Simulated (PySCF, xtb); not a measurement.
In(Me)(OH)2(PH3) (CH8InO2P), SMILES P.[CH3][In]([OH])[OH] (of its parts, which are bonded in the computed structure), neutral, multiplicity 1. The values are those of a single conformer.

Harmonic wavenumbers (cm⁻¹) from GFN2-xTB in xtb at its own minimum, in rising order: 34, 52, 59, 84, 104, 121, 131, 135, 234, 257, 284, 315, 388, 420, 469, 613, 651, 664, 688, 1068, 1102, 1108, 1205, 1429, 1431, 2279, 2382, 2416, 3015, 3025, 3054, 3648, 3681.

Q: What does r2SCAN-D4/def2-SVP run with PySCF give at its own minimum? (An estimate is asked for; the answer gives what the named calculation found.)

A: 50, 56, 88, 97, 128, 132, 144, 172, 220, 283, 304, 347, 497, 568, 580, 702, 703, 762, 780, 974, 1093, 1111, 1166, 1430, 1433, 2382, 2465, 2483, 3052, 3174, 3177, 3820, 3843. Paired by order, the mean absolute difference is 60 cm⁻¹ and the zero-point energies are 52.2 and 54.6 kcal/mol.
